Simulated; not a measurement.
Geometry (Å), basis def2-QZVPPD:
```xyz
3

In     0.00000     0.00000     0.00000
Br     0.00000     0.00000    -2.36845
Br     0.00000     0.00000     2.36845
```

Output of a run of the program:

```
WARN dft: RAYON_NUM_THREADS=1 ignored (pool sized by the plan → 1); use --threads N
Functional definition: HF
integrals: 0.33 GiB planned
2027 factors; their error is unknown
mean field: 1.99 GiB planned
mean field evaluation 1: about -145138.9792 eV, gradient 1.3e1 eV
mean field evaluation 2: about -145139.7284 eV, gradient 8.7e0 eV
mean field evaluation 4: about -145139.9095 eV, gradient 6.9e-1 eV
mean field evaluation 8: about -145140.8077 eV, gradient 5.6e-1 eV
mean field evaluation 16: about -145140.8080 eV, gradient 4.6e-4 eV
mean field evaluation 32: about -145138.9792 eV, gradient 1.3e1 eV
mean field evaluation 64: about -145138.9607 eV, gradient 2.0e1 eV
mean field evaluation 96: about -145139.9789 eV, gradient 3.4e0 eV
mean field evaluation 128: about -145139.9203 eV, gradient 2.3e-1 eV
mean field evaluation 160: about -145139.9201 eV, gradient 2.3e-1 eV
mean field -145141.53213078 eV, -5333.8529253424 hartree, gradient 1.8e-5 eV, S^2 2.022298; 3 other end points of the search recorded, 0 dependent functions left out
reference -145141.53213078 eV, -5333.8529253424 hartree; 46, 44 occupied and 238, 240 virtual orbitals, 2027 factors
Total energy: -145141.53213078 eV, -5333.8529253424 hartree
```

Write an input that produces this run.

Several could match; the one computed here: 
```yaml
crystal:
  periodic: [false, false, false]
  atoms:
    - {symbol: In, position_ang: [0.00000000, 0.00000000, 0.00000000]}
    - {symbol: Br, position_ang: [-0.00000000, -0.00000000, -2.36845066]}
    - {symbol: Br, position_ang: [0.00000000, 0.00000000, 2.36845066]}
basis:
  gaussian:
    orbitals: def2-QZVPPD.json
hamiltonian:
  xc: hf
total_charge: 1
magnetization: {spin_polarized: true, initial_magnetization: 2}
``` A basis named .json is the Basis Set Exchange file of that set.

Keys are those of the program.
